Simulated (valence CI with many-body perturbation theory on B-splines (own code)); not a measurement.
**Sensitivity of CI+MBPT for Rn LXXXII**

Calculated by valence CI with perturbative core correlation (CI+MBPT): three valence electrons over a frozen Dirac-Fock core [He], radial functions for each j: 6 s, 6 p, 5 d, 3 f, 1 g, with the one-electron correlation potential Σ1, the two-electron term Σ2, the three-electron term Σ3, Breit, model QED; selected CI, second order for the rest, scaled by the run's own slope (own B-spline code, finite nucleus).

No measured spectrum was set against this ion. As an estimate, large intervals hold to a few tenths of a per cent, small ones and those within an open d or f shell to about a per cent.

The reference run has the lowest level (2s^2 2p1/2) J=1/2 and an ionisation energy of 26822.0 eV. Its largest variational space holds 3192 state functions.

Levels are named by their leading jj configuration (3d3/2^4 stands for four electrons in 3d with j = 3/2), which in mixed levels can hold well under half, so a name can repeat and another be missing. Letters in brackets count levels of one name in rising energy.

Changed runs:
A. highest l in the core sums 6 → 7
B. box radius (bohr) 0.7118 → 2.94; orbitals per symmetry with explicit Σ2 and valence Breit (the others get mean screening factors) 5 → 2
C. logarithmic knot step 0.27 → 0.33; highest l with Σ1, explicit Σ2 and valence Breit (higher l get mean screening factors) 3 → 2
D. start configuration 2s2 2p1 → 2s3 (bad on purpose)

Excitation energies of the reference run in × 10³ cm⁻¹, and shifts in cm⁻¹:

| Level | Reference | A | B | C |
| --- | --- | --- | --- | --- |
| (2s 2p1/2^2) J=1/2 | 2873.9 | +1.6 | +1313 | +342 |
| (2s^2 2p3/2) J=3/2 | 23782 | -0.5 | -515 | -56 |
| (2s 2p1/2 2p3/2) J=3/2 [a] | 25824 | +1.1 | -472 | +52 |
| (2s 2p1/2 2p3/2) J=5/2 | 26171 | +1.1 | -1464 | +200 |
| (2s 2p1/2 2p3/2) J=1/2 | 26922 | +1.1 | -171 | +312 |
| (2s 2p1/2 2p3/2) J=3/2 [b] | 26929 | +1.1 | -238 | +356 |
| (2p1/2^2 2p3/2) J=3/2 | 29877 | +2.6 | +1718 | +485 |
| (2s 2p3/2^2) J=5/2 | 49750 | +0.6 | -1289 | +80 |
| (2s 2p3/2^2) J=1/2 | 50841 | +0.6 | +948 | +345 |
| (2s 2p3/2^2) J=3/2 | 50845 | +0.6 | -368 | +320 |
| (2p1/2 2p3/2^2) J=3/2 | 53154 | +2.1 | -131 | +274 |
| (2p1/2 2p3/2^2) J=5/2 | 53329 | +2.1 | -765 | +448 |
| Ionisation energy (eV) | 26822.0 | -0.0002 | -0.2 | -0.028 |

Run D: It gave no result: a shell was given more electrons than it holds. The program said: "a valence shell holds more than 4l+2 electrons".

Run times: 4 of the runs behind this needed 3.8 to 5.2 s of wall time each, on one thread of Arm Neoverse V1. The hosts were shared with other jobs.
